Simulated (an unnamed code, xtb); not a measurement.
CHFOSn: where a starting geometry ends

The starting geometry of this gas-phase singlet has its atoms placed at random.

```yaml
atoms:
  - { symbol: C, position_ang: [-0.7033, 0.0054, -0.7837] }
  - { symbol: F, position_ang: [0.6071, 0.8520, 0.1262] }
  - { symbol: O, position_ang: [1.3071, 0.0262, 1.4722] }
  - { symbol: Sn, position_ang: [0.7329, -1.9095, -0.2822] }
  - { symbol: H, position_ang: [-1.5476, -0.2510, -0.4102] }
```

Task: One run relaxed it with r2SCAN-D4/def2-SVP. What is a likely outcome?

Result: It ends as `F[C@@H]1[O][Sn]1`. Distances that change by over a tenth: C1–H5 (0.96 → 1.10 Å). Contacts that close: C1–F2 (1.81 → 1.38 Å), C1–O3 (3.02 → 1.35 Å), O3–Sn4 (2.67 → 2.10 Å).

The energy falls by 9.06 eV over 17 steps:

| step | E − E(last) (eV) |
| --- | --- |
| 1 | 9.057 |
| 3 | 6.398 |
| 5 | 4.637 |
| 6 | 3.458 |
| 8 | 2.645 |
| 10 | 1.996 |
| 12 | 0.392 |
| 13 | 0.062 |
| 15 | 0.000 |
| 17 | 0.000 |

Final geometry (Å):

```yaml
atoms:
  - { symbol: C, position_ang: [-0.1915, -0.0911, -0.0478] }
  - { symbol: F, position_ang: [0.1892, 1.0933, -0.6383] }
  - { symbol: O, position_ang: [0.5088, -0.3742, 1.0725] }
  - { symbol: Sn, position_ang: [1.1824, -1.8030, -0.3060] }
  - { symbol: H, position_ang: [-1.2926, -0.1019, 0.0419] }
```

From the same start GFN2-xTB reaches the same bonding as this run.

From so rough a start the end depends on the optimiser's path, so another program may land elsewhere. The end wasn't checked by frequencies. Atoms past krypton carry core potentials, without spin–orbit terms. Run with the unnamed code, 38 s on 1 thread of Intel(R) Xeon(R) Platinum 8375C CPU @ 2.90GHz (Ice Lake) (shared host).
